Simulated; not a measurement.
Start from `FC1=CB1` and change one atom or group to get `BC1=CB1`.

PBE0-D4/def2-TZVP geometries, multiplicity 1.

```json
{"property": "size of the dipole moment (PBE/def2-TZVPP) / D", "`FC1=CB1`": "1.01"}
{"property": "size of the dipole moment (ωB97M-V/def2-TZVPP) / D", "`FC1=CB1`": "1.10"}
{"property": "size of the dipole moment (B3LYP/def2-TZVPP) / D", "`FC1=CB1`": "1.10"}
{"property": "ideal-gas entropy at 298 K and 1 bar (rigid rotor, harmonic PBE0-D4/def2-TZVP) / J/(mol·K)", "`FC1=CB1`": "267"}
{"property": "HOMO–LUMO gap (PBE0/def2-TZVPP) / eV", "`FC1=CB1`": "8.37"}
{"property": "LUMO energy (PBE0/def2-TZVPP) / eV", "`FC1=CB1`": "-0.25"}
```

**Question.** Give the same properties after the change, and the shifts. (Estimate.)

**Answer.** The program gave:
```csv
property,`BC1=CB1`,shift
size of the dipole moment (PBE/def2-TZVPP) / D,1.66,0.65
size of the dipole moment (ωB97M-V/def2-TZVPP) / D,1.68,0.58
size of the dipole moment (B3LYP/def2-TZVPP) / D,1.63,0.53
"ideal-gas entropy at 298 K and 1 bar (rigid rotor, harmonic PBE0-D4/def2-TZVP) / J/(mol·K)",277,10
HOMO–LUMO gap (PBE0/def2-TZVPP) / eV,7.21,-1.16
LUMO energy (PBE0/def2-TZVPP) / eV,-0.76,-0.51
```

With PBE0 the HOMO rises by 0.65 eV and the LUMO falls by 0.51 eV, so the gap narrows by about 1.16 eV. PBE moves the HOMO by 0.31 eV and ωB97M-V by 0.78 eV. The zero-point energy changes by 48.5 kJ/mol with +6 modes. Dipoles are sizes alone; their direction can turn.

B3LYP here is the variant with VWN-RPA as its local correlation; programs differ in this.

Positive LUMOs are unbound, so they and the gaps depend on the basis.

Wall-clock times of runs on species here (6 to 8 atoms): PBE0-D4/def2-TZVPP single point (2 runs), 0.7 to 1.8 s each; B97M-V/def2-TZVPP single point (2 runs), 1.6 to 4.2 s each; wB97M-V/def2-TZVPP single point (2 runs), 2.2 to 6 s each; PBE0-D4/def2-TZVP relaxation (2 runs), 4.6 to 17 s each; PBE0-D4/def2-TZVP vibrational analysis (2 runs), 20 to 62 s each. They ran on 2 threads of AMD EPYC 7B13 or AMD EPYC 9R45. The hosts were shared, and the program was a development build.
